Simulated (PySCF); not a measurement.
CH₂O₂, triplet, at a GFN2-xTB geometry (a higher spin typed on purpose: for a closed-shell molecule this is an excited state); DF-MP2/def2-SVP (PySCF).

A correct input:

PySCF was given this input:
```python
from pyscf import gto, scf, mp

mol = gto.Mole()
mol.atom = '''
    O     0.93107233   -0.68512136    0.14532413
    C    -0.34029659   -0.20068467    0.15120953
    O    -0.74004118    0.98528945   -0.12249991
    H     1.48032613   -0.31091522   -0.56896195
    H    -0.96679586   -0.88632150   -0.52088892
'''
mol.basis = 'def2-svp'
mol.spin = 2
mol.verbose = 4
mol.build()

mf = scf.UHF(mol)
mf = mf.density_fit(auxbasis='def2-universal-jkfit')
mf.kernel()

pt = mp.MP2(mf, frozen=3)
pt.kernel()
print('E(MP2) = %.10f' % pt.e_tot)
```

It converges to -188.92490 Eh.

Edit:
```diff
-pt = mp.MP2(mf, frozen=3)
-pt.kernel()
+pt = mp.MP2(mf)
+pt.kernel(3)
 print('E(MP2) = %.10f' % pt.e_tot)
```

Problem. Predict the outcome of the edited job.

Solution. The core count was passed to kernel() in place of the constructor. The run ends without an error, but with the wrong result: -188.93216 Eh against -188.92490 Eh for the correct input (-4.56 kcal/mol). Signs: MP2 correlation energy -0.4463 Eh in place of -0.4390 Eh.

Edit:
```diff
-pt = mp.MP2(mf, frozen=3)
+pt = mp.MP2(mf)
 pt.kernel()
+pt.frozen = 3
 print('E(MP2) = %.10f' % pt.e_tot)
```

Problem. What does the program do after this edit?

Solution. frozen was set behind kernel(). The run ends without an error, but with the wrong result: -188.93216 Eh against -188.92490 Eh for the correct input (-4.56 kcal/mol). Signs: MP2 correlation energy -0.4463 Eh in place of -0.4390 Eh.

Edit:
```diff
-pt = mp.MP2(mf, frozen=3)
+pt = mp.MP2(mf)
 pt.kernel()
```

Problem. What happens when this is run?

Solution. frozen was left out, so core electrons are correlated in a valence basis. The run ends without an error, but with the wrong result: -188.93216 Eh against -188.92490 Eh for the correct input (-4.56 kcal/mol). Signs: MP2 correlation energy -0.4463 Eh in place of -0.4390 Eh.

Edit:
```diff
 pt.kernel()
-print('E(MP2) = %.10f' % pt.e_tot)
+print('E(MP2) = %.10f' % pt.e_corr)
```

Problem. What happens when this is run?

Solution. pt.e_corr was printed as the total energy. The run ends without an error and prints the correlation energy, -0.43900 Eh, under the name of the total, which is -188.92490 Eh.
